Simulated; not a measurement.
Consider the ligand exchange at the Si–N bond: `CO[Si](N)(O)F` + H–F → `CO[Si](O)(F)F` + NH₃.

Program: an electronic-structure code. Geometries: PBE0-D4/def2-TZVP. ΔE: electronic, gas phase. CCSD(T)/CBS is the MP2 limit (def2-TZVPP, def2-QZVPP) plus CCSD(T) − MP2 in def2-TZVPP, frozen cores. This one scheme is used for every species. Functionals use def2-TZVPP. One conformer a species, not always the lowest.

```
        level  ΔE (kJ/mol)
      ωB97M-V        -82.7
HF/def2-TZVPP        -97.9
```

(1) What does CCSD(T)/CBS give? (An estimate is asked.)

Largest T1 diagnostic among the species: 0.011.

Results:

(1) The calculation gave: -81.9 kJ/mol. The listed levels differ from it by -0.8, -16.0 kJ/mol.

Leaving LDA and LC-ωPBE aside and taking each functional with its dispersion term where it has one, the values, not all of them listed here, spread over 18.4 kJ/mol, from B97M-V to revPBE-D4. LDA lies +7.7 kJ/mol from PBE without D4. In def2-TZVPP, CCSD(T) changes the Hartree–Fock value by +14.8 kJ/mol (the triples alone add +1.9 kJ/mol) and MP2 changes it by +17.2 kJ/mol.

CCSD(T)/CBS has its own doubt, a few kJ/mol and more with outer-core shells, so smaller differences from it don't rank the levels.

Wall times of runs on species here (2 to 12 atoms): revPBE-D4/def2-TZVPP single point (4 runs), 0.15 to 2.4 s each; CCSD(T)/def2-TZVPP single point (4 runs), 0.25 s to 3.7 min each. They ran on 2 to 4 threads of various AMD EPYC, Arm Neoverse and Intel Xeon processors (where recorded). Some hosts were shared, and the program was a development build.
